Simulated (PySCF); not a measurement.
Species: C4H5F3OS.
Numbering: `[CH3:1][CH2:2][S:3][C:4](=[O:5])[C:6]([F:7])([F:8])[F:9]` (hydrogens: H10, H11, H12 on C1; H13, H14 on C2)

Computed by this run: PBE0-D3(BJ)/def2-TZVP geometry optimisation, gas phase in PySCF; density fitting, grid level 2; the optimiser is geomeTRIC in internal coordinates, started from a GFN2-xTB structure with every atom displaced at random (about 0.01 Å).

Geometry at step 12:
```
atom  x, y, z in Å
C1     -2.3045   -0.1264    0.3260
C2     -1.2836    0.8884   -0.1457
S3      0.0403    0.1528   -1.1346
C4      1.1690   -0.1931    0.1540
O5      0.9732   -0.0696    1.3292
C6      2.5822   -0.5724   -0.3458
F7      3.0323   -1.6447    0.2862
F8      3.4011    0.4500   -0.0761
F9      2.6233   -0.8020   -1.6570
H10    -1.8223   -0.9345    0.8769
H11    -2.8518   -0.5576   -0.5142
H12    -3.0258    0.3540    0.9920
H13    -1.7329    1.6440   -0.7930
H14    -0.8021    1.3900    0.6943
```

Problem. What forces act on the atoms?

Solution. 
```tsv
atom	Fx (eV/Å)	Fy (eV/Å)	Fz (eV/Å)
C1	-0.033	0.008	0.015
C2	-0.045	-0.141	-0.004
S3	0.004	0.137	-0.019
C4	-0.006	0.185	-0.085
O5	-0.004	-0.067	0.008
C6	0.099	0.181	0.110
F7	0.017	-0.117	0.018
F8	-0.046	-0.132	-0.083
F9	-0.029	-0.042	0.029
H10	-0.005	0.014	0.023
H11	0.020	-0.024	0.009
H12	-0.010	0.000	-0.018
H13	0.016	-0.003	0.002
H14	0.022	-0.001	-0.007
```

The largest, 0.23 eV/Å, acts on C6; the rms over all components is 0.067 eV/Å. The forces sum to zero within rounding, as they must for an isolated molecule in no field.

Problem. Give the force on C6 in Eh/bohr and in nN.

Solution. 0.234 eV/Å ÷ 51.422 = 0.00455 Eh/bohr, and 0.234 eV/Å × 1.602 = 0.37 nN.

Problem. How far is this geometry from the end of the optimisation?

Solution. 0.035 eV above it, and 0.222 Å rms away after alignment. The bonds farthest from their final lengths, with half the difference of the two atoms' forces along the bond (positive lengthens):

```tsv
bond	now (Å)	final (Å)	force along bond (eV/Å)
C6–F8	1.337	1.329	-0.18
C6–F7	1.324	1.329	+0.08
C2–S3	1.809	1.807	-0.03
C4–C6	1.546	1.548	+0.02
```

The angle farthest from its final value is C4–C6–F8, 107.9° against 109.8°.

The cost below is that of the whole optimisation. The run took 5.2 min wall, 14 min CPU on an AMD EPYC 9R45 with 2 threads, on a shared host, and the process peaked at 2.2 GiB of memory.
